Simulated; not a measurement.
## Relative stability

The two ends of one reaction step of C$_{2}$H$_{3}$AlCl$_{2}$, singlet (PBE0-D4/def2-TZVP).

A:

Al1  (-0.977, 0.650, -0.769)
H2  (0.015, -0.682, 1.707)
Cl3  (-1.252, 1.498, -2.655)
Cl4  (-2.583, 0.690, 0.566)
C5  (0.682, -0.149, -0.234)
C6  (0.824, -0.681, 0.981)
H7  (1.537, -0.185, -0.908)
H8  (1.754, -1.141, 1.312)
(Å)

B:

```tsv
atom	x (Å)	y (Å)	z (Å)
Al1	-1.0807	-0.0924	-0.2099
H2	-1.4054	-1.4707	0.4725
Cl3	-0.9586	0.0088	-2.3148
Cl4	-1.6950	1.6925	0.7350
C5	1.3014	0.4949	0.0439
C6	1.2361	-0.5660	0.6081
H7	1.3946	1.4379	-0.4493
H8	1.2077	-1.5048	1.1146
```

Basis: def2-TZVPP; cores frozen in the correlated methods. B3LYP uses VWN-RPA correlation.

Q: Which structure is lower at CCSD(T), and by how much? (Judge from chemistry; the value comes from the calculation.)

A: Computed: A, by 1.657 eV (electronic energy, against the other). By their contacts, A is C₂H₃AlCl₂ ([CH2][CH][Al]([Cl])[Cl]) and B is a complex of AlHCl₂ ([Cl][AlH][Cl]) + C₂H₂ (C#C).

All methods give the same order:

```csv
method,E(B) − E(A) (eV)
SPW92,1.856
PBE-D4,1.765
BLYP-D4,1.662
r2SCAN-D4,1.750
B97M-V,1.723
PBE0-D4,1.818
B3LYP-D4,1.722
r2SCAN0-D4,1.796
BHLYP-D4,1.773
CAM-B3LYP-D4,1.737
wB97X-V,1.724
wB97M-V,1.650
B2PLYP,1.689
PBE-QIDH,1.772
RPA on PBE,1.668
HF,1.695
MP2,1.605
CCSD,1.676
CCSD(T),1.657
```

The T1 diagnostic stays at or below 0.011.

Labels in which every atom is bracketed show which atoms are joined, not bond orders.

For scale, one of the runs: CCSD(T)/def2-TZVPP, 230 basis functions, launched by `dft run in.yaml --threads 4 --pin off --events-out ev --progress --plain --max-ram 9574MiB`. The run took 69 s on 4 CPU threads of an Arm Neoverse V2 (shared host), with 3.6 GiB of host memory at its peak.
